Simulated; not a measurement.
A nudged elastic band was laid between two geometries of BF2H + FH (6 atoms, charge 0, multiplicity 1).

These are results of an electronic-structure code, RKS PBE-D4/def2-SVP, not measurements.

- movable images: 7
- climbing image: yes
- spring: 5.0 eV/Å²
- optimiser: quadratic models (default)
- start path: through a guess of the saddle point
- force threshold: 0.03 eV/Å
- iteration limit: 60
- end points: relaxed

First end point:

```xyz
6
Properties=species:S:1:pos:R:3
B -0.001 0.238 0.004
H -0.004 0.613 1.162
F 1.138 0.181 -0.679
F -1.144 0.121 -0.664
F 0.059 -1.885 0.747
H 0.058 -1.670 1.660
```

Last end point:

```xyz
6
Properties=species:S:1:pos:R:3
B 0.016 -0.515 -0.521
H 0.010 0.215 2.186
F 1.144 0.155 -0.695
F -1.147 0.097 -0.679
F 0.050 -1.803 -0.216
H 0.034 -0.552 2.155
```

(1) Which bonds break or form, and what moves?

(2) Give the energies along the band, and the barrier.

(3) What is the geometry of the highest image?

(4) What are the harmonic wavenumbers there?

Answers

(1) Bonds broken: B1–H2, F5–H6. Bonds formed: B1–F5, H2–H6. BF2H + FH becomes BF3 + H2.

(2) The forces met the threshold. The highest image is number 3 of 0 to 8, 10.8 kcal/mol above the first end and 39.9 kcal/mol above the last; the last end lies 29.1 kcal/mol below the first. A vibrational analysis at the climbing image gives one clearly imaginary mode, 981i cm⁻¹: a first-order saddle point. The orbitals stay closed-shell, which can raise the energy where a bond breaks towards radicals; this wasn't checked here.

```tsv
image	path coordinate (Å)	energy (kcal/mol)	B1–H2 (Å)	F5–H6 (Å)	B1–F5 (Å)
0	0.00	0.0	1.22	0.94	2.25
1	0.37	0.5	1.22	0.94	2.16
2	0.74	3.9	1.25	0.97	1.93
3	1.11	10.8	1.35	1.15	1.64
4	1.46	-3.5	1.54	1.48	1.45
5	1.82	-20.7	1.84	1.84	1.35
6	2.17	-27.0	2.15	2.19	1.33
7	2.52	-28.8	2.46	2.50	1.33
8	2.88	-29.1	2.80	2.68	1.32
```

(3) 
```xyz
6
Properties=species:S:1:pos:R:3:forces:R:3
B 0.010 -0.169 0.057 0.00 0.00 0.00
H 0.008 0.196 1.355 0.00 0.00 0.00
F 1.159 0.130 -0.554 0.00 0.00 0.00
F -1.158 0.074 -0.541 0.00 0.00 0.00
F 0.051 -1.729 0.557 0.00 0.00 0.00
H 0.035 -0.905 1.357 0.00 0.00 0.00
```

(4) 981i, 316, 389, 536, 715, 960, 1083, 1125, 1359, 1426, 1915, 2170 cm⁻¹.

Run time: 3.8 min on 1 thread of Arm Neoverse V2 (shared host), peak memory 0.11 GiB.
